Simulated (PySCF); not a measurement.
Input for PySCF:
```python
from pyscf import gto, scf, cc

mol = gto.Mole()
mol.atom = '''
    C     1.19309028   -0.36928823   -0.01550432
    C    -0.00932706    0.48045677   -0.15550838
    O    -1.20582994   -0.08620026    0.22487613
    H    -1.93007401    0.51802160    0.03896304
    H    -0.03898534    1.28106100   -0.87783908
    H     2.07699739    0.24879310    0.13478836
    H     1.06534748   -1.03511733    0.83459159
    H     1.37077470   -0.99016743   -0.90343665
'''
mol.basis = 'sto-3g'
mol.spin = 1
mol.verbose = 3
mol.build()

mf = scf.UHF(mol)
mf.kernel()

mycc = cc.CCSD(mf, frozen=3)
mycc.kernel()
et = mycc.ccsd_t()
print('E(CCSD(T)) = %.10f' % (mycc.e_tot + et))
```

Q: What does this run give for the number of basis functions, SCF-reference Mulliken (on the basis functions themselves) charges in atom order, MP2 correlation energy, SCF-reference <S^2>, total energy?

A: 
The number of basis functions is 20 and the SCF-reference Mulliken (on the basis functions themselves) charges in atom order is C1 -0.19, C2 0.05, O3 -0.30, H4 0.20, H5 0.04, H6 0.07, H7 0.07, H8 0.06. The MP2 correlation energy is -0.1234 Eh and the SCF-reference <S^2> is 0.761. The total energy is -151.6690 Eh.

These values belong to the state on which the SCF converged, which isn't shown to be the lowest.
